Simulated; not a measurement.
Values are calculated unless marked as measured or tabulated.
All-electron atom: U76+ in [Ne] 3s2 3p4 (the NIST ground configuration).

Code: a radial shooting solver on a logarithmic mesh with Libxc functionals. Model: non-relativistic Kohn-Sham, LB94 model potential, spin-polarised, spherical densities, point nucleus; open shells are filled with parallel spins first (spin-orbit coupling, left out, can overturn this in heavy ions); relativity is left out, which matters for an element this heavy.

Energy parts (hartree):
part                   energy
kinetic            18400.0456
electron-nucleus  -38107.5065
Hartree             1507.5571
(The LB94 potential has no energy functional, so no total or exchange-correlation energy is given.)

Orbitals (lengths in bohr, moments of r in powers of bohr; r(max) is where P^2 peaks; r(90%) holds 90 % of the orbital's charge):
orbital  occ.  eigenvalue (hartree)  r(90%)   r(max)
1s up       1             -3948.180  0.0292  0.01091
1s down     1             -3948.180  0.0292  0.01091
2s up       1             -880.9382   0.104  0.05871
2s down     1             -880.8872   0.104  0.05873
2p up       3             -863.1533  0.0920  0.04541
2p down     3             -862.9145  0.0920  0.04543
3s up       1             -366.2469   0.230   0.1523
3s down     1             -365.5519   0.230   0.1523
3p up       3             -359.2481   0.221   0.1419
3p down     1             -358.6552   0.220   0.1417

The highest occupied level is 3p down at -9759.5 eV. The spin density at the nucleus is 0.02 e/bohr^3 (1s -19.70, 2s 36.11, 3s -16.40). For comparison, the ionisation energy in NIST's Atomic Spectra Database is 10040 eV (theoretical). In exact Kohn-Sham theory the highest level is minus the ionisation energy; the functional's error, spin-orbit coupling or QED terms that a run lacks, the filling of open shells and the uncertainty of a tabulated value can all part the two. Summed over all electrons, <r^2> = 0.1960 bohr^2, which gives a Langevin (diamagnetic) susceptibility term of -0.155 x 10^-6 cm^3/mol. The density falls to 0.001 e/bohr^3 at r = 0.47 bohr. Spin moment in Bohr magnetons: 2.

Cost: the run behind this took 0.08 s of wall time on one thread (processor not recorded).
